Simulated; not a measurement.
# Molecular dynamics of Cl₂H₅NSi₂

Input:

```yaml
crystal:
  periodic: [false, false, false]
  atoms:
    - { symbol: Si, position_ang: [-0.6502, 0.6007, 0.8909] }
    - { symbol: Si, position_ang: [1.3672, -0.544, -0.262] }
    - { symbol: "N", position_ang: [-1.2056, 0.4898, -0.7392] }
    - { symbol: H, position_ang: [-0.2522, -0.3135, -1.1944] }
    - { symbol: Cl, position_ang: [-0.8518, 2.4789, 1.613] }
    - { symbol: Cl, position_ang: [-1.634, -0.6017, 2.2266] }
    - { symbol: H, position_ang: [2.589, -0.5079, 0.5458] }
    - { symbol: H, position_ang: [1.7533, 0.01, -1.5707] }
    - { symbol: H, position_ang: [1.0242, -1.9666, -0.4148] }
    - { symbol: H, position_ang: [-2.14, 0.3544, -1.0951] }
magnetization:
  spin_polarized: true
basis:
  gaussian: { orbitals: STO-3G }
hamiltonian:
  xc: b3lyp
  dispersion: d4
md:
  timestep: 0.5
  n_steps: 150
  ensemble: nve
  temperature: 300.0
  initial_velocities: maxwell_boltzmann
  seed: 106484
```

Run as:

```bash
$ dft run input.yaml --threads 1 --pin off --max-ram 2048MiB --backend cpu --events-out ev --progress --plain --runs-dir out
```

It starts from a rough guess of a transition structure, not a stationary point.

Output, in part (step lines, the closing report, with atoms numbered from 0):

```
md step     0: t =     0.00 fs  T =   300.0 K  F+E_penalty+E_count = -41897.35685535 eV  E_kin = 0.310224 eV  conserved = -41897.04663135 eV  (24 SCF iters)
[... lines left out ...]
Total energy: -41898.99527082 eV, -1539.7596760435 hartree
Atom 0 at    -0.747979     0.458768     0.392851 Å, force     0.735258     1.464264     3.242273 eV/Å
Atom 1 at     1.436459    -0.400501     0.355965 Å, force    -1.601390     0.582841    -1.610491 eV/Å
Atom 2 at    -2.108322     0.964135    -0.730632 Å, force     3.258090    -1.880966    -0.658102 eV/Å
Atom 3 at    -2.111065     0.102930    -1.484558 Å, force    -1.677673     1.772959     2.420573 eV/Å
Atom 4 at    -0.593941     2.430569     1.473255 Å, force    -0.023962    -1.470107    -0.845019 eV/Å
Atom 5 at    -1.435749    -0.794206     2.181563 Å, force     0.063207     0.846652    -1.648735 eV/Å
Atom 6 at     1.972302    -0.592580     1.704129 Å, force    -0.127559     0.148151    -0.545565 eV/Å
Atom 7 at     2.066327     0.518521    -0.588097 Å, force     0.459708    -0.263064     0.639851 eV/Å
Atom 8 at     1.126483    -1.585365    -0.420587 Å, force     0.592348    -0.286998     0.411522 eV/Å
Atom 9 at    -2.781814     0.967855     0.098263 Å, force    -1.678024    -0.913732    -1.406308 eV/Å
Dipole moment:     0.391747    -0.630229    -0.865388 e Å
```

The steps, from the saved trajectory:

| time (fs) | T (K) | potential energy less start (eV) | conserved less start (meV/atom) |
| --- | --- | --- | --- |
| 0.0 | 300 | 0.000 | 0.00 |
| 2.5 | 1449 | -1.204 | -1.60 |
| 5.0 | 957 | -0.665 | 1.42 |
| 7.5 | 1568 | -1.317 | -0.61 |
| 10.0 | 1256 | -0.993 | -0.38 |
| 12.5 | 2472 | -2.272 | -2.51 |
| 15.0 | 1956 | -1.726 | -1.39 |
| 17.5 | 1852 | -1.609 | -0.41 |
| 20.0 | 1348 | -1.087 | -0.26 |
| 22.5 | 2009 | -1.796 | -2.92 |
| 25.0 | 1593 | -1.367 | -2.96 |
| 27.5 | 1288 | -1.034 | -1.19 |
| 30.0 | 1299 | -1.034 | -0.13 |
| 32.5 | 2362 | -2.155 | -2.32 |
| 35.0 | 2458 | -2.245 | -1.37 |
| 37.5 | 2324 | -2.102 | -0.91 |
| 40.0 | 2310 | -2.086 | -0.69 |
| 42.5 | 2614 | -2.405 | -1.16 |
| 45.0 | 2213 | -1.992 | -1.35 |
| 47.5 | 1638 | -1.385 | -0.19 |
| 50.0 | 2027 | -1.801 | -1.46 |
| 52.5 | 2100 | -1.888 | -2.65 |
| 55.0 | 1809 | -1.582 | -2.11 |
| 57.5 | 1267 | -1.002 | -0.26 |
| 60.0 | 2000 | -1.764 | -0.59 |
| 62.5 | 2059 | -1.825 | -0.65 |
| 65.0 | 2276 | -2.060 | -1.71 |
| 67.5 | 1837 | -1.596 | -0.58 |
| 70.0 | 2247 | -2.018 | -0.46 |
| 72.5 | 2120 | -1.892 | -1.00 |
| 75.0 | 1868 | -1.638 | -1.68 |

The run went to its last step. The conserved energy stayed within 4.3 meV per atom of its start (net change -1.7 meV per atom), so there is no drift, though single steps change it by up to 37 meV in the whole system, a sign of fast motions only just resolved. The system heated up, since it started high on the potential surface and ran downhill. A run of 0.075 ps of so small a system gives no equilibrium averages. The orbitals stay closed-shell, which can raise the energy where a bond breaks towards radicals; this wasn't checked here. Limits of this set-up: minimal basis.

The step under study would form Si2–H4 and break Si1–Si2, N3–H4. These pairs go: Si2–H4 1.88 → 4.03 Å, Si1–Si2 2.59 → 2.35 Å, N3–H4 1.33 → 1.14 Å. In the last frame they stand as before the step (other bonds may differ from the relaxed reactants and products). It ends as one piece, Cl2H5NSi2. Pairs count as bonded within 1.25 times the sum of covalent radii (0.12 Å more for H–H).

Last frame:

```xyz
10
Properties=species:S:1:pos:R:3
Si -0.748 0.459 0.393
Si 1.437 -0.401 0.356
N -2.108 0.964 -0.731
H -2.111 0.103 -1.485
Cl -0.594 2.431 1.473
Cl -1.436 -0.794 2.182
H 1.972 -0.593 1.704
H 2.066 0.518 -0.588
H 1.127 -1.585 -0.421
H -2.782 0.968 0.098
```

The run took 6.5 min on 1 thread of Intel(R) Xeon(R) 6975P-C (Granite Rapids), on a shared host, peak memory 0.2 GiB.
